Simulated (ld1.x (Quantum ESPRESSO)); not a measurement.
**Scattering properties, TM potential for protactinium (Pa)**

```json
{"Element": "protactinium (Pa)", "Generator": "ld1.x (Quantum ESPRESSO) 7.5", "Type": "norm-conserving Troullier–Martins (Kleinman–Bylander form)", "Functional": "PBE", "Relativity": "scalar-relativistic", "Frozen core": "[Xe] 4f14 5d10", "Valence charge": "13", "Reference configuration": "5f2 6s2 6p6 6d1 7s1 7p0 (charge +1)", "Partial waves": "6s (bound): rc 2.45 bohr; 6p (bound): rc 2.90 bohr; 5f (bound): rc 1.85 bohr; 6d (bound): rc 2.30 bohr", "Local potential": "the d channel", "Core correction": "Bessel-smoothed model core inside 1.15 bohr"}
```

Occupied shells without a wave of their own: 7s. They enter only through the test configuration that unscreens the potential, and ld1.x also counts them in the model core charge.

The phase is arctan(r·u′/u) with u = r·R(r), unwrapped; energies in Ry, scanned from -6 to 5 Ry. A pole is an energy at which the radial function vanishes at the test radius. The pseudo phase is shifted by a multiple of π to meet the all-electron one at the reference energy, and phase errors are pseudo minus all-electron; the curves can meet again beyond the range given. Levels narrower than the energy grid can be missing from the lists of poles.

| channel | radius (bohr) | reference energy (Ry) | poles, all-electron | poles, pseudo | unbroken range about the reference energy with phases within 0.05 rad | phase error 1 Ry above the reference energy (rad) |
| --- | --- | --- | --- | --- | --- | --- |
| s | 3.14 | -3.80 | -3.75, 1.80 | -3.75, 0.95 | below -1.3 | -0.002 |
| p | 3.14 | -2.08 | -1.87, 3.46 | -1.88, 2.90 | below 0.0 | -0.004 |
| d | 3.14 | -0.57 | 0.34 | 0.33 | below 2.0 | -0.003 |
| f | 3.14 | -0.61 | -0.49, 3.26 | -0.49, 3.87 | below 0.6 | +0.028 |

The potential misses its own reference levels by up to 0.7 eV. ld1.x takes every shell without a wave as core, so the model core holds the 7s electrons as well and exchange and correlation see them twice. This cancels in the reference configuration, but the file is broken for other ones, and its errors say nothing about a proper core correction.

Phases in the f channel:

```csv
E (Ry),all-electron,pseudo
-6.00,1.440,1.440
-5.48,1.434,1.434
-4.96,1.427,1.427
-4.44,1.419,1.419
-3.92,1.409,1.409
-3.40,1.397,1.397
-2.88,1.381,1.381
-2.36,1.359,1.360
-1.84,1.327,1.328
-1.32,1.266,1.268
-0.80,0.917,0.923
-0.28,-1.748,-1.743
0.24,-1.940,-1.921
0.76,-2.276,-2.187
1.28,-3.501,-3.087
1.80,-4.340,-4.170
2.32,-4.561,-4.477
2.84,-4.660,-4.598
3.36,-4.724,-4.666
3.88,-4.778,-4.713
4.40,-4.837,-4.752
4.92,-4.924,-4.790
```

The run behind this took 2.5 s on one thread (processor not recorded).
